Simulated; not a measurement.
Pd4+, configuration [Kr] 4d5.5 4f0.5 (fractional occupations, a model configuration).

All-electron calculation, scalar-relativistic Kohn-Sham, PW91, spin-polarised, spherical densities, point nucleus; open shells are filled with parallel spins first (spin-orbit coupling, left out, can overturn this in heavy ions). Program: a radial shooting solver on a logarithmic mesh with Libxc functionals.

Energy parts (eV):
| part | energy |
|---|---|
| total | -137198.870 |
| kinetic | 142319.658 |
| electron-nucleus | -328911.350 |
| Hartree | 53276.244 |
| exchange-correlation | -3883.421 |

Orbitals (lengths in bohr, moments of r in powers of bohr; r(90%) holds 90 % of the orbital's charge):
| orbital | occ. | eigenvalue (eV) | <r^2> | r(90%) |
|---|---|---|---|---|
| 1s up | 1 | -24233.26 | 0.001371 | 0.0571 |
| 1s down | 1 | -24233.27 | 0.001371 | 0.0571 |
| 2s up | 1 | -3593.614 | 0.02256 | 0.214 |
| 2s down | 1 | -3592.666 | 0.02256 | 0.214 |
| 2p up | 3 | -3228.696 | 0.01777 | 0.196 |
| 2p down | 3 | -3227.976 | 0.01776 | 0.196 |
| 3s up | 1 | -699.8928 | 0.1646 | 0.559 |
| 3s down | 1 | -699.3890 | 0.1645 | 0.559 |
| 3p up | 3 | -580.0219 | 0.1665 | 0.570 |
| 3p down | 3 | -579.4505 | 0.1664 | 0.570 |
| 3d up | 5 | -389.7521 | 0.1524 | 0.567 |
| 3d down | 5 | -388.8812 | 0.1522 | 0.566 |
| 4s up | 1 | -148.1203 | 0.9780 | 1.35 |
| 4s down | 1 | -144.0474 | 0.9718 | 1.34 |
| 4p up | 3 | -113.0912 | 1.158 | 1.48 |
| 4p down | 3 | -108.8477 | 1.154 | 1.48 |
| 4d up | 5 | -61.7942 | 1.761 | 1.87 |
| 4d down | 0.5 | -57.5382 | 1.802 | 1.90 |
| 4f up | 0.5 | -20.5098 | 8.161 | 4.17 |
| 5s up | 0 | -44.2569 | 5.362 | 3.12 |
| 5s down | 0 | -41.9831 | 5.524 | 3.15 |
| 5p up | 0 | -35.3587 | 6.950 | 3.56 |
| 5p down | 0 | -33.4228 | 7.033 | 3.56 |
| 5d up | 0 | -23.2978 | 12.13 | 4.74 |
| 5f up | 0 | -12.5133 | 31.40 | 7.63 |

The highest occupied level is 4f up at -20.510 eV. The configuration is held as typed, so some empty levels lie below it. Spin moment in Bohr magnetons: 5. The density falls to 0.001 e/bohr^3 at r = 3.33 bohr. Summed over all electrons, <r^2> = 25.68 bohr^2, which gives a Langevin (diamagnetic) susceptibility term of -20.3 x 10^-6 cm^3/mol.

Time and hardware: the run behind this needed 0.27 s of wall time on one thread (processor not recorded).
